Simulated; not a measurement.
Results of a calculation; reference values are marked as such.
Spin polarisation of the 4f2 shell in Pr3+. Start: [Xe] 4f(up 1, down 1); electrons of 4f are moved from spin down to spin up, other shells keep equal spins. Code: a radial shooting solver on a logarithmic mesh with Libxc functionals. Model: scalar-relativistic Kohn-Sham, BLYP, spin-polarised, spherical densities, point nucleus. Estimate the energy gained and the exchange splitting at a moment of 2 Bohr magnetons.

Answer. At moment 2 the spin-polarisation energy is -0.697 eV and the 4f exchange splitting 1.391 eV, that is 0.696 eV per Bohr magneton; E = -I m^2/4 would give I = 0.697 eV.

Cost: two timed runs behind this needed 0.25 s of wall time each, on one thread (processor not recorded).
